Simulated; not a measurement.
The numbers below are computed, except where a source is named.
Isoelectronic series with 13 electrons, all held in the configuration [Ne] 3s2 3p1, which need not be the ground one along the series. Code: a radial shooting solver on a logarithmic mesh with Libxc functionals. Model: scalar-relativistic Kohn-Sham, LDA (Slater exchange, Perdew-Wang correlation), spin-polarised, spherical densities, finite nucleus; open shells are filled with parallel spins first (spin-orbit coupling, left out, can overturn this in heavy ions); Fermi nuclear charge, rms radius of each element as measured or else 0.836 A^(1/3) + 0.57 fm. Total energies (hartree) and mean radii <r> (bohr):

ion,E (hartree),3p up,3s down
Bk84+,-21938.6768,0.1298,0.1276
Cf85+,-22481.4732,0.1282,0.1257
Es86+,-23034.4693,0.1265,0.1238
Fm87+,-23597.5015,0.1250,0.1220
Md88+,-24171.3093,0.1234,0.1201
No89+,-24755.9237,0.1219,0.1183
Lr90+,-25351.1195,0.1204,0.1166
Rf91+,-25958.1427,0.1189,0.1148
Db92+,-26576.8417,0.1175,0.1131
Sg93+,-27207.5383,0.1161,0.1114
Bh94+,-27850.5711,0.1147,0.1098
Hs95+,-28506.5624,0.1134,0.1081
Mt96+,-29174.3715,0.1120,0.1065
Ds97+,-29855.9333,0.1107,0.1049
Rg98+,-30552.1080,0.1095,0.1033
Cn99+,-31262.0596,0.1082,0.1017

Cost: 16 timed runs behind this needed 0.15 to 0.17 s of wall time each (median 0.16 s), on one thread (processor not recorded).
